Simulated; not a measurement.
A set of 12 reactions (ligand exchange), with CCSD(T)/CBS values in kJ/mol:

```csv
reaction,ΔE
`CC1=CC(C(F)(F)F)=[O+][Ti-]([OH])([F])([F])[O]1` + HCl → `CC1=CC(C(F)(F)F)=[O+][Ti-]([F])([F])([Cl])[O]1` + H₂O,-23.3
`N[SiH](O)[Si](N)(O)O` + H–F → `N[SiH](F)[Si](N)(O)O` + H₂O,-44.5
`O[SiH2]/C=C\[SiH](O)O` + `CO[SiH2]N` → `CO[SiH2]N[SiH2]O` + `C=C[SiH](O)O`,-72.4
`[SiH3][N]([SiH3])[AlH][Cl]` + `N=C(O)[SiH3]` → `N=C([SiH3])O[SiH3]` + `[SiH3][NH][AlH][Cl]`,-26.4
`O[SiH2]N[Si](O)(O)O` + `[NH2][ZnH]` → `O[SiH2][NH][ZnH]` + `N[Si](O)(O)O`,-9.3
`CC1([SiH3])BO1` + `NC(Cl)=[Se]` → `[SiH3]NC(Cl)=[Se]` + `CC1BO1`,-56.2
`CC[SiH2][AlH2]` + `CC(C)(C)O` → `CC(C)(C)[O][AlH2]` + `CC[SiH3]`,-140.1
`NC(F)[SiH2]Cl` + `[SH][GeH3]` → `Cl[SiH2][S][GeH3]` + `NCF`,-90.6
`BCB(C)Cl` + `C[SiH](F)P` → `BP[SiH](C)F` + `CB(C)Cl`,-30.2
`F[SiH2][NH][AlH2]` + `BCS` → `BCS[SiH2]F` + `[NH2][AlH2]`,9.5
`CO[BH][ZnH]` + HBr → `COBBr` + `[ZnH2]`,-110.7
`C[O][Ge]([F])([F])[F]` + HBr → `[F][Ge]([F])([F])[Br]` + CH₃OH,-27.4
```

Computed with an electronic-structure code on PBE0-D4/def2-TZVP structures; ΔE is electronic, products minus reactants. CCSD(T)/CBS is the MP2 limit (def2-TZVPP, def2-QZVPP) plus CCSD(T) − MP2 in def2-TZVPP, frozen cores. This one scheme is used for every species. DFT in def2-TZVPP. B3LYP here is the variant with VWN-RPA as its local correlation; programs differ in this. For Br, Ge, Se, Ti outer-core shells are correlated without core-valence functions, which leaves a few kJ/mol of doubt a bond. Scalar relativity is left out up to krypton. One conformer a species, not always the lowest.

Problem. Give the mean, mean absolute and largest difference (level minus CCSD(T)/CBS, kJ/mol) for: r2SCAN-D4, ωB97X-V, B2PLYP, r2SCAN, B3LYP, HF/def2-TZVPP, MP2/def2-TZVPP, SCS-MP2/def2-TZVPP, CCSD/def2-TZVPP, CCSD(T)/def2-TZVPP, HF/def2-QZVPP, SCS-MP2/def2-QZVPP, HF/CBS(def2), CCSD/CBS(def2). (Best estimate.)

Solution. Computed: 
| level | mean | mean absolute | largest |
| --- | --- | --- | --- |
| r2SCAN-D4 | -0.7 | 3.2 | 5.5 |
| ωB97X-V | 1.5 | 2.5 | 7.6 |
| B2PLYP | -0.8 | 2.6 | -7.1 |
| r2SCAN | -0.8 | 3.4 | 5.6 |
| B3LYP | 0.3 | 4.1 | 10.1 |
| HF/def2-TZVPP | -4.1 | 8.3 | -16.5 |
| MP2/def2-TZVPP | -1.6 | 3.2 | -10.8 |
| SCS-MP2/def2-TZVPP | -0.9 | 4.0 | -11.8 |
| CCSD/def2-TZVPP | 1.3 | 3.2 | 9.2 |
| CCSD(T)/def2-TZVPP | 1.3 | 1.9 | 5.0 |
| HF/def2-QZVPP | -4.3 | 8.7 | -15.5 |
| SCS-MP2/def2-QZVPP | -1.7 | 3.5 | -12.0 |
| HF/CBS(def2) | -4.3 | 8.8 | -15.4 |
| CCSD/CBS(def2) | 0.0 | 1.5 | 4.2 |

The largest T1 diagnostic in the set is 0.021, for `CC1=CC(C(F)(F)F)=[O+][Ti-]([F])([F])([Cl])[O]1` (customary mark 0.02).

CCSD(T)/CBS is a level of theory with its own doubt, and the functionals carry their triple-zeta basis error, so these figures describe this set and don't rank the functionals.

Wall times of runs on species here (2 to 19 atoms): PBE0-D4/def2-TZVPP single point (46 runs), 0.15 to 24 s each on 2 to 11 threads, plus one NVIDIA H100 GPU for 9 of the runs; CCSD(T)/def2-QZVPP single point (7 runs), 0.75 to 87 s each on 2 threads, plus one NVIDIA H100 GPU for one of the runs; PBE0-D4/def2-TZVP relaxation (46 runs), 0.65 s to 2.8 min each on 2 to 11 threads, plus one NVIDIA H100 GPU for 11 of the runs; PBE0-D4/def2-TZVP vibrational analysis (29 runs), 0.8 s to 3.2 min each on 2 to 4 threads, plus one NVIDIA H100 GPU for one of the runs. They ran on various AMD EPYC, Arm Neoverse and Intel Xeon processors (where recorded). Some hosts and some GPUs were shared, and the program was a development build.
